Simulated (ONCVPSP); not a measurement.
H ONCV: all-electron and pseudo phase curves

H (Z = 1), optimised norm-conserving Vanderbilt (ONCV), made with ONCVPSP 4.0.1 (PBEsol, scalar-relativistic). Core none, reference 1s0.5 (charge +0.5). Waves: 1s: rc 1.25 bohr, ncon 4, nbas 7, qcut 6.2 1/bohr, 2 projectors, debl 0.6 Ha; p scattering state at 0.1 Ha: rc 1.25 bohr, ncon 3, nbas 7, qcut 6.9 1/bohr, 2 projectors, debl 1.9 Ha. Local part: polynomial inside 1.00 bohr (lpopt 5, dvloc0 2 Ha). Core correction: none.

The phase is arctan(r·R′/R) of the radial function R(r), unwrapped; energies in Ha, scanned from -2 to 5 Ha. A pole is an energy at which the radial function vanishes at the test radius. The pseudo phase is shifted by a multiple of π to meet the all-electron one at the reference energy, and phase errors are pseudo minus all-electron; the curves can meet again beyond the range given. Levels narrower than the energy grid can be missing from the lists of poles.

Question: For each channel, where are the poles, and over which energies does the pseudopotential scatter like the atom?

Answer:

```json
{"channel": "s", "radius (bohr)": "1.27", "reference energy (Ha)": "-0.46", "poles, all-electron": "1.02", "poles, pseudo": "1.02", "unbroken range about the reference energy with phases within 0.05 rad": "the whole range", "phase error 1 Ha above the reference energy (rad)": "+0.000"}
{"channel": "p", "radius (bohr)": "1.27", "reference energy (Ha)": "0.10", "poles, all-electron": "4.83", "poles, pseudo": "4.83", "unbroken range about the reference energy with phases within 0.05 rad": "the whole range", "phase error 1 Ha above the reference energy (rad)": "-0.000"}
```

Phases in the s channel:

```tsv
E (Ha)	all-electron	pseudo
-1.98	0.672	0.672
-1.80	0.563	0.563
-1.62	0.425	0.425
-1.44	0.252	0.252
-1.26	0.043	0.043
-1.08	-0.193	-0.193
-0.90	-0.435	-0.435
-0.72	-0.659	-0.659
-0.54	-0.850	-0.850
-0.36	-1.005	-1.005
-0.18	-1.130	-1.130
0.00	-1.231	-1.231
0.18	-1.314	-1.314
0.36	-1.383	-1.383
0.54	-1.442	-1.442
0.72	-1.495	-1.495
0.90	-1.542	-1.542
1.08	-1.585	-1.585
1.26	-1.626	-1.626
1.44	-1.666	-1.666
1.62	-1.706	-1.706
1.80	-1.747	-1.747
1.98	-1.790	-1.789
2.16	-1.835	-1.835
2.34	-1.886	-1.886
2.52	-1.944	-1.943
2.70	-2.011	-2.010
2.88	-2.091	-2.090
3.06	-2.189	-2.188
3.24	-2.312	-2.310
3.42	-2.468	-2.466
3.60	-2.664	-2.660
3.78	-2.900	-2.895
3.96	-3.160	-3.155
4.14	-3.416	-3.409
4.32	-3.639	-3.633
4.50	-3.821	-3.815
4.68	-3.963	-3.958
4.86	-4.074	-4.070
```

Timing: the ONCVPSP run behind this took 1 s of wall time on one thread (processor not recorded).
